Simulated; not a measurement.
Ho, 67 electrons, occupied as [Xe] 4f11 6s1 6p1 (not the ground configuration). All-electron calculation, non-relativistic Kohn-Sham, r2SCAN, spin-polarised, spherical densities, point nucleus; open shells are filled with parallel spins first (spin-orbit coupling, left out, can overturn this in heavy ions); meta-GGA in the generalised Kohn-Sham scheme; relativity is left out, which matters for an element this heavy. Program: a radial shooting solver on a logarithmic mesh with Libxc functionals.

Local quantities along the radius. ELF = 1/(1 + alpha^2) is the electron localisation function; alpha = (tau - tau_W)/tau_unif compares the Pauli kinetic energy density with that of the uniform gas (summed over spins).

```
   r/bohr * ELF (the largest magnitude, 0.999, reaches the edge; | marks zero)
 0.001416 |                                                      *
 0.001949 |                                                      *
 0.002685 |                                                      *
 0.003697 |                                                      *
 0.005091 |                                                      *
 0.007011 |                                                      *
 0.009579 |                                                     *
  0.01319 |                                                    *
  0.01817 |                                             *
  0.02502 |                          *
  0.03445 |                 *
  0.04744 |                            *
  0.06534 |                                       *
  0.08998 |                               *
   0.1239 |                   *
   0.1706 |                                 *
    0.235 |                                     *
   0.3236 |             *
   0.4457 |                               *
   0.6137 |                                      *
   0.8452 |                   *
    1.164 |                     *
     1.59 |                                  *
     2.19 |                  *
    3.016 |    *
    4.153 |                                     *
    5.719 |                                       *
    7.876 |                   *
    10.85 | *
    14.94 *
```

On this mesh the ELF has minima near r = 0.034, 0.12, 0.32, 0.99, 3.0 bohr, which separate the shells, and maxima near 0.065 (0.72), 0.20 (0.72), 0.52 (0.72), 1.6 (0.63), 4.9 (0.78).

Cost: the run behind this took 0.23 s (wall time) on one thread of Arm Neoverse V2. The host was shared, so the time is rough.
